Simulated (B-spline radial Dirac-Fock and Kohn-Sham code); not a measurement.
**Characteristic X-ray lines: Bk⁵⁺**

System: the Bk⁵⁺ ion, 1s2 2s2 2p6 3s2 3p6 3d10 4s2 4p6 4d10 4f14 5s2 5p6 5d10 5f6 6s2 6p6.

Input of the calculation (task.json; shells as n, l, electrons):

```json
{"items": [{
  "Z": 97,
  "q": 5,
  "cfg": [[1, 0, 2], [2, 0, 2], [2, 1, 6], [3, 0, 2], [3, 1, 6], [3, 2, 10], [4, 0, 2], [4, 1, 6], [4, 2, 10], [4, 3, 14], [5, 0, 2], [5, 1, 6], [5, 2, 10], [5, 3, 6], [6, 0, 2], [6, 1, 6]],
  "A": 247,
  "rrms": 5.8153,
  "do": ["binding"]
}]}
```

Command: `python xray_run.py task.json out`

The computed values come from a radial atomic solver: relaxed Dirac-Fock hole states (ΔSCF) with Breit and QED corrections and a finite nucleus. A line energy is the difference of two single-hole energies; the list is a selection of electric-dipole transitions between resolved j subshells. The model has no electron correlation.

| line | energy (eV) | wavelength (Å) |
| --- | --- | --- |
| K-P3 | 131542.1 | 0.094254 |
| K-P2 | 131526.4 | 0.094266 |
| K-O3 | 131299.4 | 0.094429 |
| K-O2 | 131221.2 | 0.094485 |
| Kβ2' (K-N3) | 130293.2 | 0.095158 |
| Kβ2'' (K-N2) | 129979.3 | 0.095388 |
| Kβ1 (K-M3) | 126562.2 | 0.097963 |
| Kβ3 (K-M2) | 125399.8 | 0.098871 |
| Kα1 (K-L3) | 112113.8 | 0.11059 |
| Kα2 (K-L2) | 107178.0 | 0.11568 |
| L1-P3 | 25260.2 | 0.49083 |
| L1-P2 | 25244.6 | 0.49113 |
| Lγ4 (L1-O3) | 25017.5 | 0.49559 |
| L1-O2 | 24939.3 | 0.49714 |
| L2-P1 | 24321.5 | 0.50977 |
| Lγ6 (L2-O4) | 24238.3 | 0.51152 |
| Lγ3 (L1-N3) | 24011.3 | 0.51636 |
| L2-O1 | 23965.6 | 0.51734 |
| Lγ2 (L1-N2) | 23697.4 | 0.52320 |
| Lγ1 (L2-N4) | 23410.2 | 0.52962 |
| Lγ5 (L2-N1) | 22614.5 | 0.54825 |
| Lβ3 (L1-M3) | 20280.3 | 0.61135 |
| Lβ1 (L2-M4) | 20014.2 | 0.61948 |
| L3-P1 | 19385.7 | 0.63957 |
| Lβ5 (L3-O5) | 19314.4 | 0.64193 |
| L3-O4 | 19302.5 | 0.64232 |
| Lβ4 (L1-M2) | 19117.9 | 0.64852 |
| Lβ7 (L3-O1) | 19029.8 | 0.65153 |
| Lβ2 (L3-N5) | 18531.1 | 0.66906 |
| Lβ15 (L3-N4) | 18474.4 | 0.67111 |
